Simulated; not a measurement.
Consider the formal exchange of groups at a C–Si bond: `O[SiH2]C[SiH2]F` + `BC` → `CBC[SiH2]F` + `O[SiH3]`.

Isolated molecules relaxed with PBE0-D4/def2-TZVP; ΔE leaves out vibrations. CBS: MP2 limit from def2 TZ/QZ plus the TZ coupled-cluster correction, frozen cores. This one scheme is used for every species. Functionals use def2-TZVPP. B3LYP here is the variant with VWN-RPA as its local correlation; programs differ in this. One conformer a species, not always the lowest.

`O[SiH2]C[SiH2]F`:

```xyz
12

O    -1.670    0.864    1.952
Si   -0.945    0.835    0.471
C     0.238   -0.602    0.292
Si    1.381   -0.530   -1.166
F     0.522   -0.318   -2.505
H    -2.370    0.233    2.122
H    -1.966    0.755   -0.609
H    -0.195    2.110    0.378
H     0.869   -0.632    1.190
H    -0.324   -1.542    0.260
H     2.315    0.617   -1.050
H     2.145   -1.791   -1.335
```

`BC`:

Z-matrix (Å, degrees):
```
C
B 1 1.548
H 1 1.091 2 115.2
H 1 1.105 2 103.3 3 -114.8
H 1 1.091 2 115.2 3 130.4
H 2 1.199 1 120.9 3 -157.0
H 2 1.199 1 120.9 3 26.7
```

`CBC[SiH2]F`:

Cartesian coordinates in Å:
```
C 1.688 0.996 -0.252
B 0.939 -0.367 -0.205
C -0.227 -0.672 0.768
Si -1.857 -0.356 -0.080
F -1.900 1.153 -0.625
H 2.773 0.844 -0.247
H 1.423 1.703 0.536
H 1.479 1.472 -1.221
H 1.234 -1.210 -1.012
H -0.226 -0.065 1.680
H -0.296 -1.735 1.031
H -2.985 -0.509 0.872
H -2.045 -1.255 -1.244
```

`O[SiH3]`:

Z-matrix (Å, degrees):
```
Si
O 1 1.648
H 1 1.489 2 111.7
H 1 1.489 2 111.7 3 120.9
H 1 1.481 2 105.9 3 -119.6
H 2 0.957 1 117.9 3 -60.5
```

```tsv
level	ΔE (kJ/mol)
B3LYP-D4	-16.2
CCSD/CBS(def2)	-13.3
```

(1) What does CCSD(T)/CBS give? (Best estimate.)

Largest T1 diagnostic among the species: 0.011.

Results:

(1) Computed: -13.8 kJ/mol. The listed levels differ from it by -2.4, 0.5 kJ/mol.

In def2-TZVPP, CCSD(T) changes the Hartree–Fock value by −3.6 kJ/mol (the triples alone add −0.6 kJ/mol) and MP2 changes it by −3.1 kJ/mol.

CCSD(T)/CBS has its own doubt, a few kJ/mol and more with outer-core shells, so smaller differences from it don't rank the levels.

Wall times of runs on species here (6 to 13 atoms): PBE0-D4/def2-TZVPP single point (4 runs), 1 to 3.7 s each; B3LYP-D4/def2-TZVPP single point (4 runs), 1.2 to 6 s each; PBE0-D4/def2-TZVP relaxation (4 runs), 6 to 80 s each; PBE0-D4/def2-TZVP vibrational analysis (3 runs), 22 s to 3.2 min each; CCSD(T)/def2-TZVPP single point (4 runs), 5.5 s to 4.2 min each. They ran on 2 to 4 threads of Arm Neoverse V1 (where recorded). Some hosts were shared, and the program was a development build.
